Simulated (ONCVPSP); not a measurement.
radium (Ra), ONCV: configuration errors across variants

- Element: radium (Ra)
- Generator: ONCVPSP 4.0.1
- Type: optimised norm-conserving Vanderbilt (ONCV)
- Functional: PBE
- Relativity: scalar-relativistic
- Frozen core: [Xe] 4f14 5d10
- Valence charge: 10
- Reference configuration: 6s2 6p6 7s2
- Partial waves: 6s+7s: rc 2.80 bohr, ncon 4, nbas 7, qcut 4.2 1/bohr, 2 projectors; 6p: rc 2.65 bohr, ncon 4, nbas 6, qcut 5.6 1/bohr, 1 projector; d scattering state at 0.29 Ha: rc 2.25 bohr, ncon 5, nbas 8, qcut 3.7 1/bohr, local
- Local potential: the d channel
- Core correction: Teter function fitted to the true core (icmod 2), fcfact 0.2

In the d channel the program set the typed energies aside and used 0.050 Ha.

All-electron excitation energies from the reference (eV): (1) 6s2 6p6 7s1 5.446; (2) 6s2 6p6 7s0 15.593; (3) 6s2 6p6 7s1.5 2.169; (4) 6s2 6p6 7s0 7p2 4.811.

1 further variants failed, have other tests or too few solved ones, and are left out.

Errors AE − PS in meV (a dash: test not solved or not reliable):

```tsv
change	(1)	(2)	(3)	(4)	bound ghosts	GHOST(+) flags above zero
base	-0.8	-2.8	-0.3	+272	none	s
p: rc 2.36	-0.9	-3.6	-0.4	+257	none	s
p: rc 2.68	-0.8	-2.7	-0.3	+272	none	s
p: rc 3.4	-0.4	+1.3	-0.3	+324	none	s
p: rc 3.86	-0.1	+4.4	-0.2	+343	none	s
```

Q: Give the same row for: p: rc 3.08.

A: -0.6, -0.7, -0.3, +305; bound ghosts: none; GHOST(+) flags above zero: s.

Time and hardware: 6 timed runs behind this needed 5.3 to 5.9 s of wall time each (median 5.6 s), on one thread (processor not recorded).
